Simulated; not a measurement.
Values are calculated unless marked as measured or tabulated.
Ionisation of Ac2+, [Rn] 7s1, to Ac3+, [Rn], under several functionals. Scalar-relativistic Kohn-Sham, spin-polarised, spherical densities, finite nucleus; open shells are filled with parallel spins first (spin-orbit coupling, left out, can overturn this in heavy ions); a radial shooting solver on a logarithmic mesh with Libxc functionals.

functional,E(Ac2+) (hartree),Exc (hartree),IE (eV),-e(HOMO) (eV),<r> HOMO (bohr),IE error (eV)
B86b exchange with PBE correlation,-25692.4952,-445.8771,17.710,15.018,3.688,+0.274
"LDA (Slater exchange, Perdew-Wang correlation)",-25677.8240,-431.3023,17.930,15.241,3.664,+0.494
exchange-only PBE,-25685.4454,-438.7799,17.299,14.524,3.760,-0.137
OLYP,-25699.3435,-453.0108,17.464,14.708,3.697,+0.028
XLYP,-25693.3163,-446.6690,17.797,14.946,3.692,+0.361

NIST Atomic Spectra Database: 17.44 eV (semi-empirical). Closest: OLYP. The Delta-SCF values span 0.63 eV, the total energies 21.52 hartree. The highest occupied level is 7s.

Run times: 10 timed runs behind this took 0.35 to 0.44 s of wall time each (median 0.38 s), on one thread (processor not recorded).
